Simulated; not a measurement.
Program: an electronic-structure code.

input.yaml

```yaml
crystal:
  periodic: [false, false, false]
  atoms:
    - { symbol: B, position_ang: [0.231246, 1.536868, 0.76654] }
    - { symbol: "N", position_ang: [0.004736, 0.256627, 0.251452] }
    - { symbol: Si, position_ang: [-0.100089, -1.473169, 0.277841] }
    - { symbol: C, position_ang: [-0.232699, -0.230848, -1.092509] }
    - { symbol: F, position_ang: [0.823165, -0.056745, -1.95343] }
    - { symbol: H, position_ang: [0.437864, 1.661715, 1.937515] }
    - { symbol: H, position_ang: [0.19808, 2.474919, 0.024824] }
    - { symbol: H, position_ang: [-1.277654, -2.092888, 0.919909] }
    - { symbol: H, position_ang: [1.147844, -2.241584, 0.440989] }
    - { symbol: H, position_ang: [-1.149394, 0.113905, -1.570231] }
basis:
  gaussian: { orbitals: "6-31G*" }
hamiltonian:
  xc: cam_b3lyp
  dispersion: d4
neb:
  order_check: false
  images: 7
  f_tol: 0.05
  max_iterations: 8
  final_atoms:
    - { symbol: B, position_ang: [0.22761295, 1.08622848, 0.92210323] }
    - { symbol: "N", position_ang: [0.64758306, 0.05322987, 0.05161716] }
    - { symbol: Si, position_ang: [-0.63893334, -1.74250169, 0.30636851] }
    - { symbol: C, position_ang: [-0.10083685, -0.52930476, -1.07395705] }
    - { symbol: F, position_ang: [0.80205747, -0.96350141, -2.01388858] }
    - { symbol: H, position_ang: [0.95079662, 1.38728709, 1.8192298] }
    - { symbol: H, position_ang: [-0.82015333, 1.61195983, 0.71633601] }
    - { symbol: H, position_ang: [-1.81203294, -0.84371719, 0.66591249] }
    - { symbol: H, position_ang: [1.58639378, -0.32780492, 0.12575252] }
    - { symbol: H, position_ang: [-0.75938842, 0.2169247, -1.51657408] }
  initial_path: idpp
  relax_end_points: true
```

Command:

```bash
$ dft run input.yaml --threads 2 --pin off --max-ram 3072MiB --backend cpu --events-out ev --progress --plain --runs-dir out
```

Task: What happens when this is run?

Result: The input was rejected before any iteration.

```
Error: invalid value for `basis.gaussian`: such a run doesn't read neb.relax_end_points; remove what it names
```

The CAM-B3LYP-D4/6-31G* path search behind this (10 atoms in its input) lasted 0.02 s of wall time on 2 threads of AMD EPYC 9R45 (Zen 5). The host was shared, so the time is rough. The program was a development build.
